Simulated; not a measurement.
Reaction (substitution at a C–O bond): `CO[SiH](Br)O[SiH3]` + `[NH2][AlH][SiH2]S` → `CS[SiH2][AlH][NH2]` + `O[SiH](Br)O[SiH3]`

Calculated with an electronic-structure code (gas phase, PBE0-D4/def2-TZVP geometries, no zero-point term in ΔE). CCSD(T)/CBS is the MP2 limit (def2-TZVPP, def2-QZVPP) plus CCSD(T) − MP2 in def2-TZVPP, frozen cores. For Br outer-core shells are correlated without core-valence functions, which leaves a few kJ/mol of doubt a bond. Scalar relativity is left out up to krypton. Each species was taken in one conformer, which may not be the lowest.

`CO[SiH](Br)O[SiH3]`:

```xyz
13

C    -0.624   -1.078   -2.201
O     0.049   -0.355   -1.192
Si    0.224   -0.815    0.352
Br   -1.782   -1.239    1.219
O     0.929    0.386    1.158
Si    0.688    1.897    1.766
H    -0.548   -0.507   -3.127
H    -1.680   -1.210   -1.950
H    -0.170   -2.062   -2.357
H     1.028   -2.042    0.487
H    -0.375    2.597    1.003
H     0.294    1.791    3.192
H     1.967    2.637    1.650
```

`[NH2][AlH][SiH2]S`:

Z-matrix (Å, degrees):
```
Si
Al 1 2.448
S 1 2.162 2 107.2
H 1 1.493 2 115.2 3 123.3
H 1 1.490 2 113.7 3 -113.3
N 2 1.766 1 119.8 3 128.8
H 2 1.587 1 122.0 3 -48.3
H 3 1.344 1 95.3 2 46.3
H 6 1.007 2 124.9 1 1.7
H 6 1.008 2 124.9 1 -176.9
```

`CS[SiH2][AlH][NH2]`:

```xyz
13

C     1.987    0.495    0.348
S     1.891   -0.558   -1.127
Si   -0.133   -0.159   -1.732
Al   -1.579   -0.941    0.085
N    -1.758    0.122    1.490
H     2.972    0.337    0.787
H     1.886    1.548    0.082
H     1.228    0.226    1.085
H    -0.275    1.290   -2.074
H    -0.286   -0.936   -2.994
H    -2.252   -2.375    0.173
H    -1.420    1.069    1.548
H    -2.261   -0.118    2.330
```

`O[SiH](Br)O[SiH3]`:

```xyz
10

O    -0.276   -0.594    2.389
Si   -0.643    0.360    1.128
Br    0.672    2.158    1.132
O    -0.442   -0.385   -0.291
Si    0.350   -0.368   -1.733
H     0.641   -0.819    2.556
H    -2.040    0.773    1.302
H     1.804   -0.570   -1.512
H     0.126    0.924   -2.426
H    -0.192   -1.481   -2.546
```

```csv
species,CCSD(T)/CBS(def2) energy (Eh)
`CO[SiH](Br)O[SiH3]`,-3344.26761
`[NH2][AlH][SiH2]S`,-987.23891
`CS[SiH2][AlH][NH2]`,-1026.49476
`O[SiH](Br)O[SiH3]`,-3305.02778
```

(1) Work out ΔE.

Largest T1 diagnostic among the species: 0.013.

## Answers

(1) ΔE = (-1026.49476) + (-3305.02778) − (-3344.26761) − (-987.23891) = -0.01602 Eh = -0.44 eV.

The D4 term adds −0.04 eV with B3LYP and −0.02 eV with PBE0; it sums over pairs of atoms, weighted by their polarisabilities, and B3LYP, whose exchange is more repulsive, gets the larger term. In def2-TZVPP, CCSD(T) changes the Hartree–Fock value by −0.15 eV (the triples alone add −0.03 eV) and MP2 changes it by −0.22 eV.

B3LYP here is the variant with VWN-RPA as its local correlation; programs differ in this.

Wall-clock times of runs on species here (10 to 13 atoms): PBE0-D4/def2-TZVPP single point (4 runs), 3.6 to 7 s each on 2 to 4 threads, plus one NVIDIA H100 GPU for one of the runs; MP2/def2-QZVPP single point (4 runs), 10 to 48 s each on 2 to 4 threads, plus one NVIDIA H100 GPU for one of the runs; PBE0-D4/def2-TZVP relaxation (4 runs), 67 s to 4.5 min each on 2 to 4 threads, plus one NVIDIA H100 GPU for one of the runs; CCSD(T)/def2-TZVPP single point (4 runs), 17 s to 5.1 min each on 2 to 4 threads, plus one NVIDIA H100 GPU for one of the runs; PBE0-D4/def2-TZVP vibrational analysis (3 runs), 2.7 to 3 min each on 2 to 4 threads. They ran on various AMD EPYC, Arm Neoverse and Intel Xeon processors (where recorded). Some hosts and some GPUs were shared, and the program was a development build.
